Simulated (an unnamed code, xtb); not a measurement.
One start relaxed at several levels (xtb for GFN2-xTB, else the unnamed code in def2-TZVP; the unnamed code runs restricted): C3H10Ge, drawn as C[CH2][GeH2][CH3].

```xyz
14

Ge    -1.0351    -0.1053     0.5908
C      0.0861     1.2570    -0.2392
C      0.7689     0.7053    -1.4821
C      0.0677    -1.5845     1.2054
H     -1.7761     0.5147     1.8023
H     -2.0706    -0.6235    -0.4394
H     -0.5489     2.1243    -0.5173
H      0.8518     1.5908     0.4922
H      0.0096     0.3617    -2.2164
H      1.3851     1.5006    -1.9516
H      1.4308    -0.1443    -1.2119
H     -0.5703    -2.3298     1.7229
H      0.8372    -1.2037     1.9078
H      0.5637    -2.0632     0.3364
```
Charge 0, spin multiplicity 1.

Bonds are judged by distance (1.2 times the sum of covalent radii, 1.32 for bridging hydrogen, 1.5 where pieces are held stiffly; atoms across a flat four-ring of two O, N, S or halogen bridges, and doubly bridged s-block atoms, are not joined).

```csv
level,first stationary point,lowering from it (kcal/mol),final structure,point group,C–C bonds (Å),C–Ge bonds (Å),C–H bonds (Å),lowest mode (cm⁻¹),"rough cost (core-s, shared machine)"
GFN2-xTB,minimum,0.0,same bonds,C1,1.523,1.970 to 1.984,1.086 to 1.092,58,-
PBE,minimum,0.0,same bonds,C1,1.531,1.973 to 1.981,1.098 to 1.101,62,600
PBE0,minimum,0.0,same bonds,C1,1.523,(withheld),(withheld),63,1000
```

**Question.** Estimate the withheld PBE0 entries.

**Answer.** 
- PBE0, C–Ge bonds (Å): 1.957 to 1.964
- PBE0, C–H bonds (Å): 1.091 to 1.094

GFN2-xTB: Another start of this set ends 4.08 kcal/mol lower at this level (CC[CH2][GeH3]; C1).
PBE: Another start of this set ends 9.32 kcal/mol lower at this level ([CH3][GeH]([CH3])[CH3]; C3v).
PBE0: Another start of this set ends 9.38 kcal/mol lower at this level ([CH3][GeH]([CH3])[CH3]; C3v).
